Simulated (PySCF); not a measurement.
These 2 structures share the formula C7H14OS. The calculation used PySCF 2.14.0, PBE0-D3(BJ)/def2-SVP geometry optimisation, gas phase. Energies are electronic, without zero-point or thermal terms, for one conformer each. No frequencies were run at this level. Point groups hold within 0.08 Å.

**Question.** Order them by energy at this level, lowest first, and give relative energies in kJ/mol.
A. `[CH3:1][C@@H:2]([CH:3]1[CH2:4][CH2:5][CH2:6]1)[S@@:7]([CH3:8])=[O:9]` with C1–C2–C3–C4 -52°, C1–C2–S7–C8 172°, C2–C3–C4–C5 -144°, C3–C4–C5–C6 19°, C4–C5–C6–C3 -19°, C2–C3–C6–C5 141°
B. `[CH3:1][C@@H:2]1[CH2:3][CH2:4][CH2:5][S@@:6](=[O:7])[CH2:8][CH2:9]1` with C1–C2–C3–C4 147°, C2–C3–C4–C5 47°, C3–C4–C5–S6 42°, C4–C5–S6–O7 166°

**Answer.** B (0.0), A (79.3).

As drawn, the higher has a four-membered ring, which the lower lacks.

```csv
SMILES,E (Eh),E rel (kJ/mol),dipole (D),point group,"A, B, C (MHz)"
C[C@@H]1CCC[S@@](=O)CC1,-747.63758,0.0,4.59,C1,"2493, 971.3, 762.6"
C[C@@H](C1CCC1)[S@@](C)=O,-747.60737,79.3,3.70,C1,"2158, 975.4, 798.5"
```

**Question.** How do the relative energies change in single points at PBE0/pcSseg-1 (no added dispersion term) on the same geometries?

**Answer.** 
| SMILES | PBE0-D3(BJ)/def2-SVP (kJ/mol) | PBE0/pcSseg-1 (kJ/mol) | shift |
| --- | --- | --- | --- |
| C[C@@H]1CCC[S@@](=O)CC1 | 0.0 | 0.0 | 0.0 |
| C[C@@H](C1CCC1)[S@@](C)=O | 79.3 | 76.6 | -2.7 |

Each column counts from its own lowest isomer. The order is unchanged; the largest shift is 2.7 kJ/mol.

Wall times with 23 atoms in the input: PBE0/pcSseg-1 NMR shielding (2 runs), 43 to 54 s each; PBE0-D3(BJ)/def2-SVP geometry optimisation (2 runs), 3.7 to 4.4 min each. They ran on one thread of Arm Neoverse V1 (where recorded). Each time covers all that its run computed. Some hosts were shared with other jobs, which can slow a run.
